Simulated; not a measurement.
A set of 12 reactions (isomerisation), with CCSD(T)/CBS values in kJ/mol:

```json
{"reaction": "`C/C(Cl)=C\\O` → `C/C(O)=C/Cl`", "ΔE": "-26.0"}
{"reaction": "`CC(C)CO` → `CC(C)(C)O`", "ΔE": "-25.7"}
{"reaction": "`C=N[SiH2]S` → `NC1[SiH2]S1`", "ΔE": "67.2"}
{"reaction": "`N[C@@H]1N[Si@@H](O)S1` → `N=C[Si](N)(O)S`", "ΔE": "-28.5"}
{"reaction": "`C=C1O[SiH2]O1` → `O=C1OC1[SiH3]`", "ΔE": "230.7"}
{"reaction": "`CB(Cl)CBr` → `CBC(Cl)Br`", "ΔE": "163.2"}
{"reaction": "`C=C1C=CC=C1` → `C1=CC2C=CC12`", "ΔE": "188.3"}
{"reaction": "`C1=CCC=C1` → `CC1=CC=C1`", "ΔE": "256.5"}
{"reaction": "`CO[SiH](F)O[SiH2]F` → `C[SiH](O)[Si](O)(F)F`", "ΔE": "42.9"}
{"reaction": "`[SiH3][SiH]1C=CS1` → `C=C1[SiH2][SiH2]S1`", "ΔE": "-13.9"}
{"reaction": "`C=C=C(C)S` → `C1=CSCC1`", "ΔE": "-121.2"}
{"reaction": "`C=CB(C)BCl` → `B/C(C)=C(/B)Cl`", "ΔE": "156.3"}
```

Isolated molecules relaxed with PBE0-D4/def2-TZVP; ΔE leaves out vibrations. CBS: MP2 limit from def2 TZ/QZ plus the TZ coupled-cluster correction, frozen cores. Double bonds are as drawn, so ΔE can hold a change between cis and trans. DFT in def2-TZVPP. B3LYP here is the variant with VWN-RPA as its local correlation; programs differ in this. For Br outer-core shells are correlated without core-valence functions, which leaves a few kJ/mol of doubt a bond. Scalar relativity is left out up to krypton. One conformer a species, not always the lowest. Close contacts that the SMILES don't draw, and that count in the energies: Br···B 2.46 Å in `CBC(Cl)Br`; Cl···B 2.23 Å in `B/C(C)=C(/B)Cl`.

(1) Give the mean, mean absolute and largest difference (level minus CCSD(T)/CBS, kJ/mol) for: PBE-D4, B3LYP-D4, ωB97M-V, B2PLYP, PBE, B3LYP, HF/def2-TZVPP, MP2/def2-TZVPP, CCSD/def2-TZVPP, HF/def2-QZVPP, MP2/def2-QZVPP, SCS-MP2/def2-QZVPP, MP2/CBS(def2), CCSD/CBS(def2). (An estimate is asked.)

The largest T1 diagnostic in the set is 0.016, for `O=C1OC1[SiH3]` (customary mark 0.02).

CCSD(T)/CBS is a level of theory with its own doubt, and the functionals carry their triple-zeta basis error, so these figures describe this set and don't rank the functionals.

## Answers

(1) The calculation gave: 
```json
{"level": "PBE-D4", "mean": "-8.0", "mean absolute": "13.5", "largest": "-39.7"}
{"level": "B3LYP-D4", "mean": "2.5", "mean absolute": "8.3", "largest": "23.0"}
{"level": "ωB97M-V", "mean": "-0.5", "mean absolute": "3.0", "largest": "-8.5"}
{"level": "B2PLYP", "mean": "3.0", "mean absolute": "6.1", "largest": "15.9"}
{"level": "PBE", "mean": "-7.3", "mean absolute": "13.0", "largest": "-40.5"}
{"level": "B3LYP", "mean": "3.7", "mean absolute": "8.3", "largest": "25.8"}
{"level": "HF/def2-TZVPP", "mean": "15.8", "mean absolute": "18.9", "largest": "44.4"}
{"level": "MP2/def2-TZVPP", "mean": "0.7", "mean absolute": "4.7", "largest": "15.6"}
{"level": "CCSD/def2-TZVPP", "mean": "3.1", "mean absolute": "4.2", "largest": "12.2"}
{"level": "HF/def2-QZVPP", "mean": "16.3", "mean absolute": "19.3", "largest": "46.9"}
{"level": "MP2/def2-QZVPP", "mean": "0.5", "mean absolute": "4.9", "largest": "14.9"}
{"level": "SCS-MP2/def2-QZVPP", "mean": "2.0", "mean absolute": "3.2", "largest": "13.5"}
{"level": "MP2/CBS(def2)", "mean": "0.1", "mean absolute": "5.3", "largest": "14.6"}
{"level": "CCSD/CBS(def2)", "mean": "2.5", "mean absolute": "3.1", "largest": "7.4"}
```

Wall-clock times of runs on species here (9 to 15 atoms): PBE-D4/def2-TZVPP single point (24 runs), 1.6 to 6.5 s each on 2 to 4 threads, plus one NVIDIA H100 GPU for 4 of the runs; B3LYP-D4/def2-TZVPP single point (24 runs), 2.9 to 9 s each on 2 to 4 threads, plus one NVIDIA H100 GPU for 4 of the runs; B97M-V/def2-TZVPP single point (13 runs), 4.4 to 16 s each on 2 to 4 threads; MP2/def2-QZVPP single point (24 runs), 4.8 to 50 s each on 2 to 4 threads, plus one NVIDIA H100 GPU for 4 of the runs; PBE0-D4/def2-TZVP relaxation (24 runs), 14 to 95 s each on 2 to 4 threads, plus one NVIDIA H100 GPU for 4 of the runs; PBE0-D4/def2-TZVP vibrational analysis (12 runs), 89 s to 4.1 min each on 2 to 4 threads. They ran on various AMD EPYC, Arm Neoverse and Intel Xeon processors (where recorded). Some hosts and some GPUs were shared, and the program was a development build.
